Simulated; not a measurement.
Problem. Isoelectronic series with 14 electrons, each ion in its NIST ground configuration. Method: scalar-relativistic Kohn-Sham, LDA (Slater exchange, Perdew-Wang correlation), spin-polarised, spherical densities, finite nucleus; open shells are filled with parallel spins first (spin-orbit coupling, left out, can overturn this in heavy ions); Fermi nuclear charge, rms radius of each element as measured or else 0.836 A^(1/3) + 0.57 fm; computed with a radial shooting solver on a logarithmic mesh with Libxc functionals. Total energies (hartree) and mean radii <r> (bohr) (* marks an orbital that is empty in some or all of the ions):

ion    configuration  E (hartree)  3d up*  3p down*   3p up  3s down   3s up
Sc7+    [Ne] 3s2 3p2   -745.46620  0.9919    0.9941  0.9877   0.9688  0.9644
Cu15+   [Ne] 3s2 3p2  -1541.87874  0.5488    0.5971  0.5953   0.6050  0.6033
Rb23+   [Ne] 3s2 3p2  -2638.29340  0.3832    0.4280  0.4271   0.4395  0.4386
Rh31+   [Ne] 3s2 3p2  -4045.65857  0.2949    0.3331  0.3326   0.3437  0.3432
I39+    [Ne] 3s2 3p2  -5778.77479  0.2396    0.2720  0.2717   0.2808  0.2805
Tm55+   [Ne] 3s2 3p2  -10305.9728  0.1739    0.1975  0.1974   0.2023  0.2021
Ir63+   [Ne] 3s2 3p2  -13158.5797  0.1526    0.1730  0.1729   0.1757  0.1756
At71+   [Ne] 3s2 3p2  -16458.8260  0.1359    0.1534  0.1533   0.1541  0.1541
Np79+   [Ne] 3s2 3p2  -20265.5385  0.1222    0.1373  0.1373   0.1360  0.1360
Md87+   [Ne] 3s2 3p2  -24660.7361  0.1110    0.1239  0.1238   0.1205  0.1204
Mt95+   [Ne] 3s2 3p2  -29761.0907  0.1014    0.1124  0.1124   0.1068  0.1068

Estimate the row of Pm47+ ([Ne] 3s2 3p2).

Solution. E (hartree) -7857.1024; 3d up* 0.2016; 3p down* 0.2292; 3p up 0.2290; 3s down 0.2360; 3s up 0.2358.

Time and hardware: 12 timed runs behind this took 0.13 to 0.16 s of wall time each (median 0.15 s), on one thread (processor not recorded).
